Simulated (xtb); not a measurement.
Cl₃OTa, charge +2, singlet, geometry from GFN2-xTB of the parent state (such geometries of metal compounds can be far from the true shape) (a state made from the parent by changing its charge); GFN1-xTB (xtb).

Here is a job for xtb.
```
$ xtb mol.xyz --gfn 1 --chrg 2 --uhf 0 --json

# file mol.xyz
5

Ta     0.15665099     0.08849969    -0.15002696
O      1.28874592     0.72807464    -1.23425093
Cl     1.08693711    -0.91589593     1.59030402
Cl    -1.17072286    -1.42716546    -1.06863054
Cl    -1.19536069     1.62040996     0.70338389
```

It wrote (shortened):

```
   ID    Z sym.   atoms
    1   73 Ta     1
    2    8 O      2
    3   17 Cl     3-5

           -------------------------------------------------
          |                Calculation Setup                |
           -------------------------------------------------

           -------------------------------------------------
          |                 G F N 1 - x T B                 |
           -------------------------------------------------

          ...................................................
          :                      SETUP                      :
          :.................................................:
          :  # basis functions                  44          :
          :  # atomic orbitals                  40          :
          :  # shells                           14          :
          :  # electrons                        30          :
          :  # halogen bonds                     3          :
          :  max. iterations                   250          :
          :  Hamiltonian                  GFN1-xTB          :
          :  restarted?                      false          :
          :  GBSA solvation                  false          :
          :  PC potential                    false          :
          :  electronic temp.          300.0000000     K    :
          :  accuracy                    1.0000000          :
          :  -> integral cutoff          0.2500000E+02      :
          :  -> integral neglect         0.1000000E-07      :
          :  -> SCF convergence          0.1000000E-05 Eh   :
          :  -> wf. convergence          0.2000000E-04 e    :
          :  Broyden damping             0.4000000          :
          :  net charge                          2          :
          :  unpaired electrons                  0          :
          ...................................................

 iter      E             dE          RMSdq      gap      omega  full diag
   1    -18.0968683 -0.180969E+02  0.830E+00    0.16       0.0  T
   2    -17.2776961  0.819172E+00  0.107E+01    0.37       1.0  T
   3    -18.1898032 -0.912107E+00  0.553E+00    0.15       1.0  T
   4    -18.3160569 -0.126254E+00  0.217E+00    0.07       1.0  T
   5    -18.2743175  0.417394E-01  0.276E+00    0.00       1.0  T
   6    -18.3296397 -0.553222E-01  0.145E+00    0.05       1.0  T
   7    -18.3402136 -0.105738E-01  0.910E-01    0.02       1.0  T
   8    -18.3468748 -0.666125E-02  0.192E-01    0.00       1.0  T
[...]
         :: total energy             -18.279530740332 Eh    ::
[...]
        18                         -0.6808097             -18.5258
        19                         -0.6041942             -16.4410
        20                         -0.6035943             -16.4246
        21                         -0.6035943             -16.4246
        22                         -0.4909308             -13.3589
        23                         -0.4892503             -13.3132
        24                         -0.4890144             -13.3068
        25                         -0.4890144             -13.3068
        26                         -0.4881516             -13.2833
       ...                                ...                  ...
        40                          0.1519337               4.1343
      -------------------------------------------------------------
                  HL-Gap            0.0000000 Eh            0.0000 eV
             Fermi-level           -0.8533097 Eh          -23.2197 eV

  Mulliken/CM5 charges         n(s)   n(p)   n(d)
     1Ta    1.77131  2.39591   0.544  0.605  2.080
     2O    -0.51837 -0.81565   1.728  4.791  0.000
     3Cl    0.24902  0.13991   1.879  4.881 -0.009
     4Cl    0.24902  0.13991   1.879  4.881 -0.009
     5Cl    0.24902  0.13991   1.879  4.881 -0.009

Wiberg/Mayer (AO) data.
largest (>0.10) Wiberg bond orders for each atom

 ---------------------------------------------------------------------------
     #   Z sym  total        # sym  WBO       # sym  WBO       # sym  WBO
 ---------------------------------------------------------------------------
     1  73 Ta   5.123 --     2 O    1.894     4 Cl   1.076     5 Cl   1.076
                             3 Cl   1.076
     2   8 O    2.002 --     1 Ta   1.894
     3  17 Cl   1.236 --     1 Ta   1.076
     4  17 Cl   1.236 --     1 Ta   1.076
     5  17 Cl   1.236 --     1 Ta   1.076
 ---------------------------------------------------------------------------

Topologies differ in total number of bonds
Writing topology from bond orders to xtbtopo.mol

 dipole moment from electron density (au)
     X       Y       Z
  -1.6564  -0.9358   1.5863  total (Debye):    6.296

           -------------------------------------------------
          | TOTAL ENERGY              -18.279530740332 Eh   |
          | GRADIENT NORM               0.033565543746 Eh/α |
          | HOMO-LUMO GAP               0.000000002182 eV   |
           -------------------------------------------------

normal termination of xtb
```
